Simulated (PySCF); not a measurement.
# Electron correlation in Po(3+) (polonium, charge +3)

[Xe] 4f14 5d10 6s2 6p1, 2P determinant. Calculation: PySCF 2.14, in ANO-RCC-VTZP (8s7p5d3f2g, 93 functions); the spin-free X2C one-electron Hamiltonian (Gaussian nucleus). Frozen: [Kr] 4d10 4f14; 21 electrons correlated.

```
  level  correlation energy (mhartree)
   CCSD                        -574.52
    (T)                         -12.48
CCSD(T)                        -587.00
```

Diagnostics: T1 = 0.0053, D1 = 0.0246, largest double amplitude 0.054.

Spin-orbit coupling, absent here, splits the open shell strongly.

Cost of the coupled-cluster step: about 40 core-seconds, for 21 correlated electrons.

Iterations:

```
CC2 = 0
CCSD nocc = (np.int64(11), np.int64(10)), nmo = (63, 63)
frozen orbitals [[0, 1, 2, 3, 4, 5, 6, 7, 8, 9, 10, 11, 12, 13, 14, 15, 16, 17, 18, 19, 20, 21, 22, 23, 24, 25, 26, 27, 28, 29], [0, 1, 2, 3, 4, 5, 6, 7, 8, 9, 10, 11, 12, 13, 14, 15, 16, 17, 18, 19, 20, 21, 22, 23, 24, 25, 26, 27, 28, 29]]
max_cycle = 100
direct = 0
conv_tol = 1e-08
conv_tol_normt = 1e-06
diis_space = 8
diis_start_cycle = 0
Init t2, MP2 energy = -0.61098043073518
Init E_corr(UCCSD) = -0.610980430735232
cycle = 1  E_corr(UCCSD) = -0.562685309673762  dE = 0.0482951211  norm(t1,t2) = 0.0532066
cycle = 2  E_corr(UCCSD) = -0.575401386074401  dE = -0.0127160764  norm(t1,t2) = 0.0109581
cycle = 3  E_corr(UCCSD) = -0.574111164292452  dE = 0.00129022178  norm(t1,t2) = 0.00304346
cycle = 4  E_corr(UCCSD) = -0.574518632644961  dE = -0.000407468353  norm(t1,t2) = 0.000959512
cycle = 5  E_corr(UCCSD) = -0.574523330804624  dE = -4.69815966e-06  norm(t1,t2) = 8.63729e-05
cycle = 6  E_corr(UCCSD) = -0.574517009795982  dE = 6.32100864e-06  norm(t1,t2) = 1.99182e-05
cycle = 7  E_corr(UCCSD) = -0.574517609754836  dE = -5.99958854e-07  norm(t1,t2) = 2.96397e-06
cycle = 8  E_corr(UCCSD) = -0.574517715876841  dE = -1.06122006e-07  norm(t1,t2) = 4.49666e-07
cycle = 9  E_corr(UCCSD) = -0.574517690802956  dE = 2.50738851e-08  norm(t1,t2) = 1.26097e-07
cycle = 10  E_corr(UCCSD) = -0.574517690457438  dE = 3.45517948e-10  norm(t1,t2) = 1.74265e-08
UCCSD converged
E(UCCSD) = -22189.34461981264  E_corr = -0.5745176904574384
UCCSD(T) correction = -0.0124845550097475
```
